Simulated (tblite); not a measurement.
C5H12ClGeN.
Atom-mapped SMILES: `[CH3:1][CH2:2][C@@H:3]1[CH2:4][CH2:5][Ge@:6]1([NH2:7])[Cl:8]` (hydrogens: H9, H10, H11 on C1; H12, H13 on C2; H14 on C3; H15, H16 on C4; H17, H18 on C5; H19, H20 on N7)

Computed with GFN2-xTB (tblite), gas phase: L-BFGS steps from a force-field or distance-geometry start until the largest atomic force falls under 0.01 eV/Å.

Geometry at step 0:
```
atom  x, y, z in Å
C1     -2.6160    0.4714   -0.2066
C2     -1.3336    0.4937    0.5913
C3     -0.0998    0.2131   -0.2866
C4      0.0479   -1.2482   -0.7170
C5      1.3821   -1.5245   -0.0001
Ge6     1.5386    0.2604    0.7195
N7      2.8881    1.2848   -0.0733
Cl8     1.3746    0.4123    2.8800
H9     -2.5842    1.2409   -1.0046
H10    -3.4852    0.6973    0.4687
H11    -2.7905   -0.5251   -0.6668
H12    -1.2205    1.4882    1.0699
H13    -1.3975   -0.2634    1.4262
H14    -0.0496    0.9082   -1.1611
H15    -0.7555   -1.9080   -0.3092
H16     0.1405   -1.3528   -1.7992
H17     1.2924   -2.2807    0.7992
H18     2.1985   -1.7505   -0.7267
H19     2.8309    1.1096   -1.0917
H20     2.6337    2.2840    0.0852
```

Question: Give the atomic forces at this geometry.

Answer: 
| atom | Fx (eV/Å) | Fy (eV/Å) | Fz (eV/Å) |
| --- | --- | --- | --- |
| C1 | -1.107 | 0.042 | -0.055 |
| C2 | 0.059 | -0.134 | 0.279 |
| C3 | -2.378 | 1.406 | -0.540 |
| C4 | 0.247 | -0.051 | 0.782 |
| C5 | 1.195 | -2.007 | -0.369 |
| Ge6 | 1.156 | 0.544 | 1.038 |
| N7 | -0.475 | 0.884 | -0.140 |
| Cl8 | 0.205 | 0.140 | -0.497 |
| H9 | -0.092 | -0.514 | 0.427 |
| H10 | 0.692 | -0.203 | -0.698 |
| H11 | 0.122 | 0.704 | 0.246 |
| H12 | 0.001 | -0.419 | -0.205 |
| H13 | 0.206 | 0.639 | -0.809 |
| H14 | -0.548 | -0.381 | 0.456 |
| H15 | 0.521 | 0.597 | -0.499 |
| H16 | -0.183 | -0.109 | 0.186 |
| H17 | 0.258 | -0.102 | -0.750 |
| H18 | -0.536 | -0.429 | 0.702 |
| H19 | 0.131 | 0.249 | 0.744 |
| H20 | 0.526 | -0.857 | -0.299 |

The largest, 2.81 eV/Å, acts on C3; the rms over all components is 0.682 eV/Å. The forces sum to zero within rounding, as they must for an isolated molecule in no field.

Question: Give the force on C3 in Eh/bohr and in nN.

Answer: 2.815 eV/Å ÷ 51.422 = 0.05474 Eh/bohr, and 2.815 eV/Å × 1.602 = 4.51 nN.

Question: How far is this geometry from the end of the optimisation?

Answer: 0.692 eV above it, and 0.260 Å rms away after alignment. The bonds farthest from their final lengths, with half the difference of the two atoms' forces along the bond (positive lengthens):

```json
{"bond": "C3–Ge6", "now (Å)": "1.923", "final (Å)": "2.059", "force along bond (eV/Å)": "+1.91"}
{"bond": "C5–Ge6", "now (Å)": "1.931", "final (Å)": "2.018", "force along bond (eV/Å)": "+1.44"}
{"bond": "Ge6–Cl8", "now (Å)": "2.172", "final (Å)": "2.127", "force along bond (eV/Å)": "-0.74"}
{"bond": "C2–H13", "now (Å)": "1.129", "final (Å)": "1.093", "force along bond (eV/Å)": "-0.67"}
{"bond": "C1–H10", "now (Å)": "1.124", "final (Å)": "1.088", "force along bond (eV/Å)": "-0.91"}
{"bond": "N7–H20", "now (Å)": "1.043", "final (Å)": "1.010", "force along bond (eV/Å)": "-0.97"}
```

The angle farthest from its final value is N7–Ge6–Cl8, 116.0° against 103.0°.

Of the 6 listed bonds off by 0.010 Å or more, this force points towards the final length in 6.

The cost below is that of the whole relaxation. Time: 0.69 s of wall time. Hardware: Arm Neoverse V2, one thread, no GPU, shared host with 32 logical CPUs at a one-minute load of 24.
